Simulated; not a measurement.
Consider the ligand exchange at the Si–C bond: `O[SiH2]/C=C\[SiH2]O` + `OC=S` → `O[SiH2]OC=S` + `C=C[SiH2]O`.

Program: an electronic-structure code. Geometries: PBE0-D4/def2-TZVP. ΔE: electronic, gas phase. CCSD(T)/CBS adds triple-zeta CCSD(T) − MP2 to the extrapolated MP2 energy (def2 sets, frozen cores). This one scheme is used for every species. DFT in def2-TZVPP. B3LYP here is the variant with VWN-RPA as its local correlation; programs differ in this. Each species was taken in one conformer, which may not be the lowest.

```
              species  B3LYP energy (Eh)
`O[SiH2]/C=C\[SiH2]O`         -810.70031
               `OC=S`         -512.78531
        `O[SiH2]OC=S`         -878.86088
         `C=C[SiH2]O`         -444.66261
```

**Question.** Work out ΔE.

**Answer.** ΔE = (-878.86088) + (-444.66261) − (-810.70031) − (-512.78531) = -0.03787 Eh = -99.4 kJ/mol. CCSD(T)/CBS gives -95.4 kJ/mol.

Largest T1 diagnostic among the species: 0.018.

From PBE to PBE0 (25 % exact exchange), in def2-TZVPP and without D4, ΔE moves by −6.8 kJ/mol. In def2-TZVPP, CCSD(T) changes the Hartree–Fock value by +27.9 kJ/mol (the triples alone add +4.6 kJ/mol) and MP2 changes it by +26.2 kJ/mol. The D4 term adds +8.9 kJ/mol with B3LYP and +4.9 kJ/mol with PBE0; it sums over pairs of atoms, weighted by their polarisabilities, and B3LYP, whose exchange is more repulsive, gets the larger term.

Wall times of runs on species here (5 to 14 atoms): PBE0-D4/def2-TZVPP single point (4 runs), 1.3 to 51 s each on 2 to 4 threads, plus one NVIDIA H100 GPU for one of the runs; PBE0-D4/def2-TZVP vibrational analysis (3 runs), 22 s to 4 min each on 2 to 4 threads. They ran on AMD EPYC 7R13 or Intel Xeon Platinum 8259CL (where recorded). Some hosts and some GPUs were shared with other jobs. The program was a development build.
